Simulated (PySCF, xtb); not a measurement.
Ga(H)2(Cl)(MeCN) (C₂H₅ClGaN), SMILES CC#N.[Cl][GaH2] (of its parts, which are bonded in the computed structure), neutral, multiplicity 1.

GFN2-xTB run with xtb 6.7.1 at its own geometry gives an orbital gap of 3.15 eV and a dipole moment of 8.26 D.

Coordinates come from a PBE-D3(BJ)/def2-SVP optimisation. The structure was generated by enumeration; whether it is a known compound was not checked.

### Question
What does PBE/def2-TZVP (PySCF) give? (The exact figures need the calculation; the answer reports its results.)

### Answer
gap 4.00 eV (levels -6.00 and -2.00 eV), dipole 8.05 D.
